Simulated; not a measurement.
The numbers below are computed, except where a source is named.
Nb I, 41 electrons, occupied as [Kr] 4d4 6s1 (not the ground configuration).

Code: a radial shooting solver on a logarithmic mesh with Libxc functionals. Model: Dirac Kohn-Sham, LDA (Slater exchange, Perdew-Wang correlation), spin-unpolarised, spherical densities, finite nucleus; open shells fill j = l - 1/2 first; Fermi nuclear charge, rms radius 4.324 fm.

Energy parts (eV):
| part | energy |
|---|---|
| total | -103834.295 |
| kinetic | 107448.638 |
| electron-nucleus | -250745.432 |
| Hartree | 42582.852 |
| exchange-correlation | -3120.353 |

Orbitals (lengths in bohr, moments of r in powers of bohr; r(max) is where P^2 peaks):
orbital  occ.  eigenvalue (eV)   r(max)     <r^2>      <r^4>      <r>
1s1/2       2        -18775.75  0.02352  0.001761  8.018e-06  0.03613
2s1/2       2        -2629.033   0.1335   0.02945   0.001498   0.1579
2p1/2       2        -2414.775   0.1039   0.02227  0.0009974   0.1347
2p3/2       4        -2319.159   0.1076   0.02364   0.001111   0.1392
3s1/2       2        -440.6638   0.3962    0.2260    0.07948   0.4439
3p1/2       2        -359.9314   0.3834    0.2249    0.08313   0.4392
3p3/2       4        -344.4257   0.3927    0.2357    0.09108   0.4498
3d3/2       4        -201.2621   0.3323    0.2245    0.09894   0.4313
3d5/2       6        -198.3729   0.3350    0.2281     0.1019   0.4348
4s1/2       2         -61.6125    1.030     1.526      3.564    1.159
4p1/2       2         -39.2666    1.105     1.891      5.781    1.282
4p3/2       4         -37.1387    1.131     1.989      6.404    1.315
4d3/2       4          -6.4030    1.494     5.315      61.25    2.074
4d5/2       0          -6.2375    1.509     5.449      64.55    2.099
6s1/2       1          -1.3524    8.733     100.1      14170    9.495

The highest occupied level is 6s1/2 at -1.352 eV. The configuration is held as typed, so some empty levels lie below it. The density falls to 0.001 e/bohr^3 at r = 4.10 bohr. Summed over all electrons, <r^2> = 140.5 bohr^2, which gives a Langevin (diamagnetic) susceptibility term of -111 x 10^-6 cm^3/mol.

Timing: the run behind this took 0.09 s of wall time on one thread (processor not recorded).
